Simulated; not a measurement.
## Telling isomers of C3H6SSi apart by their spectra

These gas-phase data were calculated for one isomer of C3H6SSi at PBE0-D3(BJ)/def2-SVP (harmonic, unscaled wavenumbers; equilibrium rotational constants with average atomic masses):

- rotational constants: 12.21, 0.986, 0.9277 GHz
- all wavenumbers above 1500 cm⁻¹: 3108, 3051, 2669, 2311, 2253, 2248, 2232

Candidates:

(1) `C#C[C@@H]([SiH3])S`, a singlet
(2) `[SiH3]CC#CS`, a singlet

Problem. Assign the data to one candidate and say why.

Solution. Candidate (2). No mode falls between 3300 and 3560 cm⁻¹, where the ≡C–H stretch of (1) would stand.

The same quantities for all candidates:

```tsv
	rotational constants (GHz)	wavenumbers above 1500 cm⁻¹	E above the lowest, PBE0-D3(BJ)/def2-SVP (kcal/mol)
(1)	3.028, 2.814, 1.556	3490, 3078, 2703, 2268, 2258, 2244, 2233	7.0
(2)	12.21, 0.986, 0.9277	3108, 3051, 2669, 2311, 2253, 2248, 2232	0.0
```

Harmonic stretches to hydrogen usually lie a few per cent above observed fundamentals. Each candidate is one conformer. Programs: an electronic-structure code.

Timing: 4 timed runs behind this (inputs of 11 atoms) took 19 s to 1.8 min of wall time each, on 2 threads of Intel Xeon 6975P-C (Granite Rapids). The hosts were shared, so the times are rough. The program was a development build.
